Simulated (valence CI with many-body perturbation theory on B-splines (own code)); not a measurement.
Which ion has this spectrum?

A relativistic CI+MBPT calculation for an atom or ion with 14 electrons gives these levels (eV):

| J | Parity | E | g |
| --- | --- | --- | --- |
| 0 | even | 0.0 |  |
| 1 | even | 2982.7 | 1.47 |
| 2 | even | 2995.4 | 1.13 |
| 2 | odd | 3313.4 | 1.45 |
| 1 | odd | 3348.8 | 1.03 |
| 2 | odd | 3355.5 | 0.75 |
| 1 | odd | 3450.4 | 0.90 |
| 1 | even | 3695.8 | 0.46 |
| 2 | even | 3709.8 | 1.07 |
| 2 | odd | 3935.7 | 1.26 |
| 3 | odd | 3940.8 | 1.08 |
| 3 | even | 4267.8 | 1.30 |
| 2 | even | 4294.6 | 1.03 |
| 2 | even | 5996.8 | 1.30 |

The energies are calculated, and their last digits are not significant.

(1) Which is it?
A. Rg97+
B. Cn98+
C. Mc101+
D. Fl100+

Answers

(1) B. Cn98+, ground level (3s^2 3p1/2^2) J=0.

Timing: the run behind this took 2.2 min of wall time on one thread of Arm Neoverse V2. The host was shared with other jobs.
